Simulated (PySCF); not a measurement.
Do core-level shifts follow atomic charges?

Species: BMe2(S2COMe), C4H9BOS2.
Z-matrix (Å and degrees, PBE0-D3(BJ)/def2-SVP geometry), rows numbered from 1:
```
B 
C   1  1.5918
H   2  1.1008  1  113.84
H   2  1.1035  1  110.00  3  -120.88
H   2  1.1034  1  110.47  3   121.46
C   1  1.5913  2  119.75  3   179.95
H   6  1.1009  1  113.89  2   179.48
H   6  1.1035  1  110.39  2    58.12
H   6  1.1035  1  110.07  2   -59.54
S   1  2.0187  2  111.47  3    47.04
C  10  1.6864  1   80.13  2  -111.39
O  11  1.3074 10  121.43  1   179.81
C  12  1.4195 11  118.62 10  -179.76
S  11  1.6928 10  112.57  1    -0.21
H  13  1.0952 12  106.17 11   178.44
H  13  1.1008 12  110.34 11   -62.00
H  13  1.1007 12  110.38 11    58.85
```

Binding energies: PySCF, delta-SCF UKS SCAN, pcX-2 on the ionised atom, pcseg-1 elsewhere, spin-free X2C. Charges: PBE0/pcSseg-1 ground-state density, for the ionised atom.

```tsv
atom	environment	C 1s (eV)	Mulliken (e)	IAO (e)	Hirshfeld (e)	ESP (e)
C2	carbon bonded to B and 3 H	289.46	-0.392	-0.546	-0.213	-0.748
C13	carbon bonded to O and 3 H	293.14	-0.057	-0.214	-0.023	-0.108
C11	carbon bonded to O and 2 S	293.86	+0.008	+0.026	+0.094	+0.081
```

Give the correlation coefficient and slope of binding energy on charge for each scheme.

Mulliken: r = 1.00, slope 11.0 eV per e; ESP: r = 1.00, slope 5.4 eV per e; Hirshfeld: r = 0.97, slope 14.8 eV per e; IAO: r = 0.96, slope 7.9 eV per e. On 3 points no scheme stands out.

The point-charge model writes a binding energy as kq + V + constant, with V the potential of the other atoms' charges at the site. What does it give with the Mulliken charges?

V = Σ 14.40 eV Å × q/r over all other atoms: +4.60 eV at C2, +1.70 eV at C13, -2.60 eV at C11. Fitting binding energy − V to q gives k = 25.9 eV per e and leaves an rms residual of 1.38 eV, against 0.00 eV for the fit on q alone. The model has no term for differences in relaxation between sites.

One conformer (not necessarily the lowest) at the PBE0-D3(BJ)/def2-SVP geometry, without solvent, vibrations or thermal averaging.

Run times: of two timed runs behind this (inputs of 17 atoms), the shorter needed 1.8 min of wall time and the longer 3.3 min, on one thread of Intel Xeon at 2.5 GHz. Of these: PBE0/pcSseg-1 NMR shielding, 1.8 min. The hosts were shared with other jobs, which can slow a run.
